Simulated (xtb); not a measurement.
xtb input (GFN2-xTB):

```bash
xtb mol.xyz --gfn 2 --ohess tight --chrg 1 --uhf 1
```
mol.xyz:
```
5

Sn    -0.00133190     0.02830215     0.01306611
H     -1.08946224     1.13079402    -0.53311940
H      0.23748278    -1.09810513    -1.22271127
H     -0.56919344    -0.72402373     1.32705495
H      1.44696675     0.69718920     0.38241363
```

End of the output:

```
optimized geometry written to: xtbopt.xyz

           -------------------------------------------------
          | TOTAL ENERGY               -3.551812154729 Eh   |
          | TOTAL ENTHALPY             -3.529270201250 Eh   |
          | TOTAL FREE ENERGY          -3.558130237461 Eh   |
          | GRADIENT NORM               0.000041980426 Eh/α |
          | HOMO-LUMO GAP               4.554564058756 eV   |
           -------------------------------------------------

------------------------------------------------------------------------
------------------------------------------------------------------------
 total:
 SCF:
 ANC optimizer:
 analytical hessian:
```
